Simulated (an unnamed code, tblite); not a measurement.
Cost and result up the ladder for Mn tetrabenzoporphyrin (C₃₆H₂₀MnN₄) (61 atoms). Total charge 0; quartet. Geometry: PBE-D4/def2-SVP.

Cartesian coordinates in Å:
```
C 0.102 -1.004 6.622
C -1.311 -1.008 6.491
C -1.920 -0.828 5.247
C -1.092 -0.642 4.122
C 0.321 -0.639 4.253
C 0.928 -0.821 5.511
C 0.850 -0.428 2.924
C 2.207 -0.361 2.621
C 2.737 -0.161 1.359
N 2.005 0.006 0.185
C 2.940 0.175 -0.834
C 2.648 0.375 -2.172
C 1.369 0.438 -2.717
N 0.185 0.310 -2.009
C -0.850 0.433 -2.923
C -2.207 0.363 -2.621
C -2.738 0.161 -1.359
N -2.005 -0.004 -0.185
C -2.939 -0.175 0.834
C -2.648 -0.373 2.172
C -1.369 -0.434 2.718
N -0.185 -0.306 2.009
C -4.293 -0.119 0.304
C -5.559 -0.233 0.903
C -6.691 -0.129 0.083
C -6.563 0.084 -1.309
C -5.301 0.198 -1.908
C -4.165 0.094 -1.087
C -0.321 0.645 -4.252
C -0.928 0.827 -5.511
C -0.102 1.011 -6.621
C 1.311 1.014 -6.490
C 1.920 0.834 -5.246
C 1.092 0.648 -4.121
C 4.293 0.115 -0.305
C 5.560 0.225 -0.904
C 6.691 0.118 -0.084
C 6.563 -0.095 1.308
C 5.301 -0.205 1.907
C 4.165 -0.098 1.086
H 0.550 -1.149 7.617
H -1.934 -1.155 7.387
H -3.017 -0.832 5.155
H 2.023 -0.820 5.623
H 2.914 -0.476 3.453
H 3.495 0.493 -2.861
H -2.914 0.478 -3.453
H -3.495 -0.492 2.861
H -5.669 -0.399 1.986
H -7.694 -0.214 0.527
H -7.469 0.162 -1.929
H -5.212 0.363 -2.992
H -2.023 0.826 -5.623
H -0.551 1.156 -7.616
H 1.935 1.161 -7.385
H 3.017 0.838 -5.155
H 5.668 0.390 -1.987
H 7.695 0.200 -0.528
H 7.469 -0.175 1.927
H 5.211 -0.371 2.991
Mn 0.000 0.001 0.000
```

The unnamed code on 4 threads of AMD EPYC 7R13 on a shared host and a share (37 GiB) of an NVIDIA H100 80GB HBM3; xTB runs through tblite on one thread. Times are rough, summed over both states, and most runs start from the orbitals of an earlier one. No level here is sound enough to serve as a yardstick. The other state is a quintet, and no other spin of it was run.

The xTB rows come from tblite. Single mean-field runs in def2-TZVP are fitted with def2-universal-jkfit. HOMO above LUMO, or a gap near zero within one spin, warns that the state may not be the lowest or that an electron is smeared out. The order of the spin states hangs on the level: the sextet lies 0.51 eV below the quartet at PBE0-D4/def2-TZVP, but 0.39 eV above it at PBE-D4/def2-TZVP.

Raw xTB energies of ions are shifted by several eV, and xTB has no spin-polarisation term.

```tsv
level	functions	vertical IE (eV)	remarks
GFN2-xTB	189	10.95	–
PBE0-D4/def2-TZVP	1405	5.95	spin-contaminated (⟨S²⟩ 3.91) (quartet)
GFN1-xTB	209	11.82	–
r2SCAN-D4/def2-TZVP	1405	5.40	spin-contaminated (⟨S²⟩ 4.02) (quartet)
PBE-D4/def2-TZVP (with forces)	1405	5.59	gap within one spin near zero (+1 quintet), spin-contaminated (⟨S²⟩ 3.94) (quartet)
```

Q: Estimate how long each takes.

A: r2SCAN-D4/def2-TZVP 82 s; PBE-D4/def2-TZVP (with forces) 86 s; PBE0-D4/def2-TZVP 2.8 min. On shared hardware such times vary by a factor of up to 3.

Wall times with 61 atoms in the input: r2SCAN-D4/def2-TZVP single point in the unnamed code (2 runs), 31 to 51 s each on one NVIDIA H100 GPU, with 4 threads; PBE-D4/def2-TZVP single point in the unnamed code (2 runs), 39 to 47 s each on one NVIDIA H100 GPU, with 4 threads; PBE0-D4/def2-TZVP single point in the unnamed code (2 runs), 64 s to 1.8 min each on one NVIDIA H100 GPU, with 4 threads. They ran on 4 threads of AMD EPYC 7R13, plus one NVIDIA H100 GPU. The machines and some GPUs were shared with other jobs. The unnamed code was a development build.
